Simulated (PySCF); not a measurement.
Isomers of C4H9O3 (doublet state). Method used: PySCF 2.14.0, PBE0-D3(BJ)/def2-SVP geometry optimisation, gas phase. One conformer each; no zero-point energy, no entropy. No frequencies were run at this level. Point groups hold within 0.08 Å. The open-shell SCF solutions weren't tested for stability.

Problem. Order them by energy at this level, lowest first, and give relative energies in kcal/mol.
A. `[CH3:1][O:2][CH2:3][CH2:4][C:5]([OH:6])[OH:7]` (doublet state) with C1–O2–C3–C4 176°, O2–C3–C4–C5 -58°, C3–C4–C5–O6 -165°, C4–C5–O6–H -167°, C4–C5–O7–H -35°
B. `[CH3:1][O:2][CH2:3][CH2:4][C@H:5]([O:6])[OH:7]` (doublet state) with C1–O2–C3–C4 -77°, O2–C3–C4–C5 -176°, C3–C4–C5–O6 180°, C4–C5–O7–H 115°

Solution. A (0.0), B (16.6).

```csv
SMILES,E (Eh),E rel (kcal/mol),dipole (D),point group,"A, B, C (MHz)",⟨S²⟩
COCC[C](O)O,-382.74978,0.0,2.65,C1,"6230, 1457, 1236",0.753
COCC[C@H]([O])O,-382.72335,16.6,1.15,C1,"6499, 1219, 1084",0.755
```

Problem. As an exercise, what shares would exp(−E/RT) give at 2000 K from these electronic energies alone (no entropy, no degeneracies)?

Solution. RT = 3.974 kcal/mol: COCC[C](O)O 98.5 %, COCC[C@H]([O])O 1.5 %.

Cost: of two timed runs behind this (PBE0-D3(BJ)/def2-SVP geometry optimisation; inputs of 16 atoms), the shorter took 1.7 min of wall time and the longer 2 min, on one thread (processor not recorded).
